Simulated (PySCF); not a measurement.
A species of formula C3H7FO2Si2 has this rotational fingerprint, computed with wB97X-D/def2-SVPD in PySCF (dipole) on a GFN2-xTB geometry, gas phase:

* Rotational constants: A = 2373, B = 999.8, C = 893.4 MHz
* Dipole components: |μa| = 0.35 D, |μb| = 0.52 D, |μc| = 0.17 D
* Inertial defect: -152.78 u·Å²
* κ: -0.86

Question: Which structure is it? (One computed conformer of each.)
A. `[CH2:1]=[CH:2][C@@H:3]1[O:4][Si@H:5]([F:6])[O:7][SiH2:8]1` with C1–C2–C3–O4 16°
B. `[F:1][C:2]1=[CH:3][C@@H:4]([O:5][SiH3:6])[O:7][SiH2:8]1` with C3–C4–O5–Si6 85°
C. `[CH3:1][O:2][Si@@H:3]1[CH:4]=[C:5]([F:6])[SiH2:7][O:8]1` with C1–O2–Si3–C4 173°

Answer: B. It is FC1=C[C@@H](O[SiH3])O[SiH2]1, an asymmetric top, point group C1. The candidates at the same level (rigid rotor, commonest isotopes):

| SMILES | A (MHz) | B (MHz) | C (MHz) | μa (D) | μb (D) | μc (D) | Δ (u·Å²) | point group | rotor |
| --- | --- | --- | --- | --- | --- | --- | --- | --- | --- |
| CO[Si@@H]1C=C(F)[SiH2]O1 | 2854 | 927.2 | 770.6 | 1.65 | 0.60 | 0.23 | -66.35 | C1 | asymmetric top |
| FC1=C[C@@H](O[SiH3])O[SiH2]1 | 2373 | 999.8 | 893.4 | 0.35 | 0.52 | 0.17 | -152.78 | C1 | asymmetric top |
| C=C[C@@H]1O[Si@H](F)O[SiH2]1 | 1965 | 1412 | 1002 | 1.59 | 1.73 | 0.94 | -110.70 | C1 | asymmetric top |

`C=C[C@@H]1O[Si@H](F)O[SiH2]1` has B 41 % too high; `CO[Si@@H]1C=C(F)[SiH2]O1` has A 20 % too high. No structure here is proved a minimum.

Time and hardware: 3 timed runs behind this (TDDFT wB97X-D/def2-SVPD; inputs of 15 atoms) took 63 to 80 s of wall time each, on one thread of Arm Neoverse V1. The hosts were shared, so the times are rough.
